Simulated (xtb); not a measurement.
benzonitrile (C7H5N), singlet, geometry from GFN2-xTB.

Here is a job for xtb.
```
$ xtb mol.xyz --gfn 2 --alpb dmf --json

# file mol.xyz
13

N      3.11954950     0.55509879     0.02098944
C      1.99092193     0.35426857     0.01339563
C      0.59841258     0.10648271     0.00402633
C     -0.29759092     1.17226289     0.09170135
C     -1.65657157     0.92270395     0.08196575
C     -2.12584534    -0.37827711    -0.01430344
C     -1.23539287    -1.43730580    -0.10142392
C      0.12626512    -1.20274894    -0.09285409
H      0.07933305     2.18171727     0.16631022
H     -2.35309519     1.74500709     0.14964731
H     -3.18890940    -0.56744083    -0.02145612
H     -1.60456936    -2.44924172    -0.17627588
H      0.82920083    -2.02005096    -0.16019728
```

**Question.** What is the computed total energy (GFN2-xTB with ALPB(dmf) (xtb 6.7.1))?

**Answer.** -20.413633 Ha

**Question.** What is the computed dipole moment (GFN2-xTB with ALPB(dmf))?

**Answer.** 4.80 D

**Question.** Predict the HOMO-LUMO gap from GFN2-xTB with ALPB(dmf).

**Answer.** 4.00 eV

**Question.** What partial charges in atom order does GFN2-xTB with ALPB(dmf) give?

**Answer.** N1 -0.26, C2 0.11, C3 0.02, C4 -0.02, C5 -0.03, C6 -0.02, C7 -0.03, C8 -0.02, H9 0.05, H10 0.05, H11 0.05, H12 0.05, H13 0.05
